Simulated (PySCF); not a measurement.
# Dipole moment and polarisability of `[SiH3]C/C=C/CCCl`

C5H11ClSi.
Structure used (GFN2-xTB), in Å, numbered top down from 1:
```xyz
18
C5H11ClSi angstrom
Si     2.812   -0.928    0.308
C      1.931    0.721   -0.092
C      0.540    0.484   -0.556
C     -0.551    0.743    0.148
C     -1.947    0.470   -0.323
C     -2.655   -0.468    0.645
Cl    -4.316   -0.815    0.089
H      2.067   -1.621    1.360
H      4.172   -0.628    0.757
H      2.856   -1.759   -0.896
H      2.492    1.242   -0.869
H      1.926    1.358    0.793
H      0.447    0.048   -1.543
H     -0.469    1.180    1.135
H     -1.925    0.023   -1.318
H     -2.509    1.407   -0.382
H     -2.138   -1.426    0.715
H     -2.742   -0.024    1.637
```

Level: PBE0/def2-SVPD (PySCF), static field, nuclei fixed, core orbitals frozen in the response. The polarisability tensor in these axes (au):

```
x   144.18  -1.65  -1.51
y    -1.65  89.47  -0.20
z    -1.51  -0.20  87.48
```

**Question.** Give the principal values, the mean and the anisotropy Δα = √{½[(α1 − α2)² + (α2 − α3)² + (α1 − α3)²]}.

**Answer.** Principal values 87.41, 89.45 and 144.27 au; mean 107.04 au = 15.86 Å³ = 17.65 × 10⁻⁴⁰ C²·m²/J; Δα = 55.87 au (52 % of the mean).

**Question.** What is the dipole moment, and where does it point?

**Answer.** (2.22, 0.94, 0.33) D, 2.44 D in size, pointing from the negative to the positive side. Measured along this direction, the outermost atoms are Cl7 at the negative end and H9 at the positive end.

**Question.** In a dilute gas of rigid molecules at 273 K, how does the orientational term μ²/3kT compare with the electronic polarisability?

**Answer.** In Gaussian units μ²/3kT = 52.56 Å³ against 15.86 Å³, a ratio of 3.31; the Debye molar polarisation (4π/3)N_A(α + μ²/3kT) is 172.6 cm³/mol, leaving out the vibrational part.

**Question.** Molar refractivity from α?

**Answer.** Lorentz–Lorenz: R = (4π/3)N_A α = 2.5225 cm³/(mol·Å³) × 15.86 Å³ = 40.0 cm³/mol, in the limit of long wavelengths.

**Question.** What would n − 1 = 2πNα be for an ideal gas of these molecules at 350 K and 1 atm, electronic part alone?

**Answer.** N = p/kT = 2.0968 × 10¹⁹ cm⁻³, so n − 1 = 2π × N × 15.86 × 10⁻²⁴ cm³ = 2090 × 10⁻⁶ at long wavelengths.

**Question.** Find the Langevin capture rate constant for H3+ (3.023 u) meeting this molecule (134.032 u), k = 2.342 × 10⁻⁹ cm³/s × √(α in Å³ / reduced mass in u).

**Answer.** The reduced mass is 2.96 u, so k = 5.42 × 10⁻⁹ cm³/s. The formula leaves out the permanent dipole, which adds to the capture rate.

The structure is a single GFN2-xTB conformer in the gas phase; no vibrational or solvent corrections.

Cost: the TDDFT PBE0/def2-SVPD run behind this (18 atoms in its input) took 45 s on one thread of Arm Neoverse V2, with a peak memory of 0.95 GiB. The host was shared, so the time is rough.
